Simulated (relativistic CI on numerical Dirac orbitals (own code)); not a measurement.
# Sensitivity of the levels of Db⁴⁷⁺ to α and to the nuclear radius

Calculated at this level of theory: Dirac-Coulomb-Breit CI, orbitals from a KLI potential per configuration, derivatives by finite differences, unscaled Slater integrals, QED left out (own radial code, finite nucleus).

Configurations in the expansion (outside the closed core [Ar] 3d10 4s2): 4p⁶4d¹⁰4f¹², 4p⁶4d⁹4f¹³, 4p⁶4d¹⁰4f¹¹5s, 4p⁶4d⁸4f¹⁴, 4p⁶4d¹⁰4f¹⁰5s², 4p⁶4d¹⁰4f¹¹5p, 4p⁵4d¹⁰4f¹³, 4p⁶4d¹⁰4f¹¹5d. Levels of other configurations are missing.

With x = (α/α₀)² − 1 an excitation energy changes as ω = ω₀ + qx; K = 2q/ω₀ is the relative enhancement. Terms are leading LS components, so labels can repeat. The field-shift factor is F = δν/δ⟨r²⟩ for the transition from the lowest level.

Lowest level 4p⁶4d¹⁰4f¹² ³H6.

| Level | ω₀ (cm⁻¹) | q (cm⁻¹) | F (GHz/fm²) |
| --- | --- | --- | --- |
| 4p⁶4d¹⁰4f¹² ³F4 | 15067 | -1066 | 0.405 |
| 4p⁶4d¹⁰4f¹² ¹D2 | 74747 | 3077 | 4.1 |
| 4p⁶4d¹⁰4f¹² ³P0 | 171543 | 10910 | 10.8 |
| 4p⁶4d¹⁰4f¹² ³H5 | 204474 | 194800 | 48.9 |
| 4p⁶4d¹⁰4f¹² ¹G4 | 223871 | 195700 | 49.9 |
| 4p⁶4d¹⁰4f¹² ³F3 | 229311 | 196700 | 50.3 |
| 4p⁶4d¹⁰4f¹² ³P2 | 282225 | 198000 | 53.3 |
| 4p⁶4d¹⁰4f¹² ¹I6 | 295418 | 188000 | 52.3 |
| 4p⁶4d¹⁰4f¹² ³P1 | 318308 | 198800 | 55 |
| 4p⁶4d¹⁰4f¹² ³H4 | 425857 | 391400 | 99 |
| 4p⁶4d¹⁰4f¹² ¹D2 | 477532 | 389100 | 101 |
| 4p⁶4d¹⁰4f¹² ¹S0 | 602883 | 385500 | 107 |
| 4p⁶4d¹⁰4f¹¹5s ⁵I°8 | 2916836 | -3.501e+06 | 17400 |

At this charge energies of transitions that change n are usually good to better than 1 %, and those within a shell (Δn = 0) to a few per cent.

Which transition from the lowest level has the largest |K|?

4p⁶4d¹⁰4f¹¹5s ⁵I°8 at 2916836 cm⁻¹, K = -2.4.
